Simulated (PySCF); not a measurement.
CH2I2, triplet, at the geometry of the source list (a higher spin typed on purpose: for a closed-shell molecule this is an excited state) (core potentials on I); PBE0/def2-SVP, IEF-PCM(2-propanol) (PySCF).

Here is a job for PySCF.
```python
from pyscf import gto, scf, dft, solvent

mol = gto.Mole()
mol.atom = '''
    I    -1.80390000    0.94030000    0.00290000
    C     0.00030000   -0.22020000    0.00680000
    I     1.80060000    0.94460000   -0.06450000
    H     0.01850000   -0.80210000    0.92070000
    H    -0.01540000   -0.86260000   -0.86590000
'''
mol.basis = 'def2-svp'
mol.ecp = {'I': 'def2-svp'}
mol.spin = 2
mol.verbose = 4
mol.build()

mf = dft.UKS(mol)
mf.xc = 'pbe0'
mf = mf.PCM()
mf.with_solvent.method = 'IEF-PCM'
mf.with_solvent.eps = 19.264
mf.with_solvent.lebedev_order = 11
mf.kernel()
```

It wrote (shortened):

```
PySCF version 2.14.0

[INPUT] verbose = 4
[INPUT] num. atoms = 5
[INPUT] num. electrons = 58
[INPUT] charge = 0
[INPUT] spin (= nelec alpha-beta = 2S) = 2
[INPUT] symmetry False subgroup None
[INPUT] Mole.unit = angstrom
[INPUT] Symbol           X                Y                Z      unit          X                Y                Z       unit  Magmom
[INPUT]  1 I     -1.803900000000   0.940300000000   0.002900000000 AA   -3.408876956103   1.776909474929   0.005480205761 Bohr   0.0
[INPUT]  2 C      0.000300000000  -0.220200000000   0.006800000000 AA    0.000566917837  -0.416117692629   0.012850137647 Bohr   0.0
[INPUT]  3 I      1.800600000000   0.944600000000  -0.064500000000 AA    3.402640859892   1.785035297264  -0.121887335034 Bohr   0.0
[INPUT]  4 H      0.018500000000  -0.802100000000   0.920700000000 AA    0.034959933304  -1.515749324514   1.739870842887 Bohr   0.0
[INPUT]  5 H     -0.015400000000  -0.862600000000  -0.865900000000 AA   -0.029101782318  -1.630077755050  -1.636313851261 Bohr   0.0

nuclear repulsion = 191.614529850436
number of shells = 32
number of NR pGTOs = 160
number of NR cGTOs = 76
basis = def2-svp
ecp = {'I': 'def2-svp'}

******** <class 'pyscf.solvent._attach_solvent.PCMUKS'> ********
method = PCMUKS
initial guess = minao
damping factor = 0
level_shift factor = 0
DIIS = <class 'pyscf.scf.diis.CDIIS'>
diis_start_cycle = 1
diis_space = 8
diis_damp = 0
SCF conv_tol = 1e-09
SCF conv_tol_grad = None
SCF max_cycles = 50
direct_scf = True
direct_scf_tol = 1e-13
number electrons alpha = 30  beta = 28
XC library pyscf.dft.libxc version 7.1.2
    S. Lehtola, C. Steigemann, M. J. T. Oliveira, and M. A. L. Marques,  SoftwareX 7, 1–5 (2018)
XC functionals = pbe0
    C. Adamo and V. Barone,  J. Chem. Phys. 110, 6158 (1999)
    M. Ernzerhof and G. E. Scuseria,  J. Chem. Phys. 110, 5029 (1999)
radial grids:
    Treutler-Ahlrichs [JCP 102, 346 (1995); DOI:10.1063/1.469408] (M4) radial grids

becke partition: Becke, JCP 88, 2547 (1988); DOI:10.1063/1.454033
pruning grids: <function nwchem_prune>
grids dens level: 3
symmetrized grids: False
atomic radii adjust function: <function treutler_atomic_radii_adjust>
small_rho_cutoff = 0
******** <class 'pyscf.solvent.pcm.PCM'> (In testing) ********

WARN: PCM is an experimental feature. It is still in testing.
Features and APIs may be changed in the future.

lebedev_order = 11 (50 grids per sphere)
eps = 19.264
frozen = False
Set gradient conv threshold to 3.16228e-05
tot grids = 77656
PCM E_diel = -0.956682135729586
Solvent Energy = -0.956682135729586
init E= -572.922726025915

PCM E_diel = -0.109214660934661
Solvent Energy = -0.109214660934661
cycle= 1 E= -631.405635041836  delta_E= -58.5  |g|= 2.89  |ddm|= 8.25
PCM E_diel = -0.382468698405662
Solvent Energy = -0.382468698405662
cycle= 2 E= -630.61471798642  delta_E= 0.791  |g|= 2.72  |ddm|=  9.7

PCM E_diel = -0.0861004679505626
Solvent Energy = -0.0861004679505626
cycle= 3 E= -633.811307048413  delta_E= -3.2  |g|= 0.881  |ddm|= 7.49

PCM E_diel = -0.0105300582522318
Solvent Energy = -0.0105300582522318
cycle= 4 E= -634.260454665678  delta_E= -0.449  |g|= 0.655  |ddm|= 3.87

PCM E_diel = -0.00111353512454383
Solvent Energy = -0.00111353512454383
cycle= 5 E= -634.495769856243  delta_E= -0.235  |g|= 0.144  |ddm|= 0.993

PCM E_diel = -0.00165556989428453
Solvent Energy = -0.00165556989428453
cycle= 6 E= -634.509317991519  delta_E= -0.0135  |g|= 0.0449  |ddm|= 0.22

PCM E_diel = -0.00184030792439504
Solvent Energy = -0.00184030792439504
cycle= 7 E= -634.510655903323  delta_E= -0.00134  |g|= 0.00644  |ddm|= 0.067

PCM E_diel = -0.00192855740650002
Solvent Energy = -0.00192855740650002
cycle= 8 E= -634.510693884949  delta_E= -3.8e-05  |g|= 0.00177  |ddm|= 0.0189

PCM E_diel = -0.00193003909475767
Solvent Energy = -0.00193003909475767
cycle= 9 E= -634.510697153104  delta_E= -3.27e-06  |g|= 0.000992  |ddm|= 0.00999

PCM E_diel = -0.00192983108525747
Solvent Energy = -0.00192983108525747
cycle= 10 E= -634.510697705192  delta_E= -5.52e-07  |g|= 0.000655  |ddm|= 0.00379

PCM E_diel = -0.00192947160569983
Solvent Energy = -0.00192947160569983
cycle= 11 E= -634.51069805778  delta_E= -3.53e-07  |g|= 0.000105  |ddm|= 0.00187

PCM E_diel = -0.0019286125064678
Solvent Energy = -0.0019286125064678
cycle= 12 E= -634.510698072965  delta_E= -1.52e-08  |g|= 2.03e-05  |ddm|= 0.000425

PCM E_diel = -0.00192863514417872
Solvent Energy = -0.00192863514417872
cycle= 13 E= -634.510698074575  delta_E= -1.61e-09  |g|= 1.04e-05  |ddm|= 0.000153

PCM E_diel = -0.00192862828335168
Solvent Energy = -0.00192862828335168
cycle= 14 E= -634.51069807553  delta_E= -9.55e-10  |g|= 8.13e-06  |ddm|= 0.000132

PCM E_diel = -0.00192863752528899
Solvent Energy = -0.00192863752528899
Extra cycle  E= -634.510698076072  delta_E= -5.42e-10  |g|= 7.02e-06  |ddm|= 0.000103
converged SCF energy = -634.510698076072  <S^2> = 2.0052196  2S+1 = 3.0034777
```
